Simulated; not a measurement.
cis-Cu(MeOH)2(tfac)2 (C₁₂H₁₆CuF₆O₆), relaxed as a doublet with UKS r2SCAN-D4/def2-SVP, starting from the GFN2-xTB geometry. Force threshold 0.03 eV/Å.

Single mean-field runs in def2-SVP are fitted with def2-universal-jkfit. Another isomer (doublet) lies 0.16 eV lower at PBE0-D4/def2-TZVP; other spin states weren't run for this one.

Start:

Cartesian coordinates in Å:
```
C 2.3065 1.2326 2.8499
C 3.5897 0.8078 -1.0548
C -2.0534 1.0525 0.0501
C -3.5299 0.8670 0.2844
C -1.6937 1.7596 -1.1227
C -0.3953 2.0055 -1.5043
C -0.2572 2.8308 -2.8020
C 0.1139 -2.1517 1.4936
C -0.0034 -2.9755 2.7553
C -0.6668 -2.5862 0.4070
C -0.6368 -2.0124 -0.8513
C -1.6546 -2.5983 -1.8548
Cu 0.7813 0.2738 0.2680
F -0.6541 4.1024 -2.6212
F -1.0044 2.3450 -3.8033
F 1.0016 2.8755 -3.2410
F -2.8879 -2.1047 -1.6145
F -1.7682 -3.9342 -1.7779
F -1.3612 -2.3054 -3.1196
O 1.2394 1.6812 2.0299
O 2.7727 -0.2842 -0.6578
O -1.2530 0.5840 0.8830
O 0.7018 1.6952 -0.9738
O 0.8776 -1.1613 1.5272
O 0.0711 -1.0791 -1.2882
H 0.4031 1.5002 2.4787
H 2.2706 1.7217 3.8272
H 3.2268 1.5134 2.3426
H 2.2807 0.1488 2.9720
H 2.3689 -0.6678 -1.4487
H 4.3751 0.4641 -1.7331
H 4.0440 1.2030 -0.1491
H 3.0026 1.5919 -1.5337
H -3.7010 0.4642 1.2786
H -3.9106 0.1634 -0.4544
H -4.0583 1.8086 0.1648
H -2.4862 2.1182 -1.7589
H -1.0125 -2.8804 3.1507
H 0.7084 -2.6235 3.4965
H 0.1805 -4.0241 2.5366
H -1.3279 -3.4216 0.5692
```

```tsv
step	energy (eV)	largest force component (eV/Å)	SCF passes
1	-85874.0969	1.120	27
2	-85874.2721	0.477	27
3	-85874.3074	0.417	29
4	-85874.3212	0.237	27
5	-85874.3305	0.091	27
6	-85874.3440	0.156	30
7	-85874.3492	0.421	31
8	-85874.3596	0.228	27
9	-85874.3693	0.430	31
10	-85874.3879	0.224	31
11	-85874.3977	0.272	30
13	-85874.4153	0.311	32
15	-85874.4325	0.471	32
17	-85874.4523	0.438	31
19	-85874.4686	0.070	26
21 (rejected)	-85874.4746	0.371	27
23	-85874.4792	0.062	28
25	-85874.4886	0.258	27
27	-85874.4980	0.169	26
29	-85874.5064	0.302	26
31 (rejected)	-85874.5070	0.344	32
33	-85874.5157	0.056	27
35	-85874.5187	0.085	20
37	-85874.5207	0.027	26
39	-85874.5222	0.060	21
41	-85874.5234	0.041	26
43	-85874.5238	0.038	20
44	-85874.5240	0.015	28
```

Force components are those of the run's own axes.

End:

```tsv
atom	x (Å)	y (Å)	z (Å)
C1	2.588	1.903	2.294
C2	3.095	0.496	-1.209
C3	-2.166	0.933	-0.147
C4	-3.625	0.577	-0.081
C5	-1.726	1.866	-1.128
C6	-0.398	2.255	-1.252
C7	-0.018	3.304	-2.303
C8	-0.083	-2.310	1.634
C9	-0.331	-3.025	2.935
C10	-0.688	-2.787	0.453
C11	-0.469	-2.209	-0.810
C12	-1.361	-2.671	-1.974
Cu13	0.553	0.299	0.519
F14	0.540	4.370	-1.714
F15	-1.064	3.732	-3.022
F16	0.883	2.789	-3.155
F17	-2.264	-1.701	-2.243
F18	-2.050	-3.795	-1.716
F19	-0.647	-2.874	-3.084
O20	1.347	1.218	2.373
O21	2.539	-0.203	-0.094
O22	-1.409	0.347	0.676
O23	0.614	1.860	-0.594
O24	0.664	-1.280	1.707
O25	0.342	-1.304	-1.118
H26	1.473	0.354	2.799
H27	2.915	2.258	3.287
H28	2.432	2.776	1.645
H29	3.377	1.270	1.852
H30	2.139	-1.027	-0.436
H31	4.001	-0.023	-1.565
H32	3.367	1.503	-0.868
H33	2.368	0.593	-2.029
H34	-3.915	0.392	0.963
H35	-3.762	-0.366	-0.637
H36	-4.269	1.344	-0.532
H37	-2.463	2.314	-1.793
H38	-0.899	-2.358	3.604
H39	0.632	-3.228	3.428
H40	-0.884	-3.964	2.806
H41	-1.379	-3.626	0.529
```

By distances, no bond broke or formed. The bond that changes most is Cu13–O22, from 2.15 to 1.97 Å (atoms count from 1).

The force fell under the threshold at step 37, but the optimiser went on and released 0.003 eV more. No frequencies were taken in this run, so the end may be a saddle point.

Run time 6.8 min (2 threads of AMD EPYC 7R13 on a shared host and a share (18 GiB) of an NVIDIA H100 80GB HBM3), peak host memory 1 GiB.
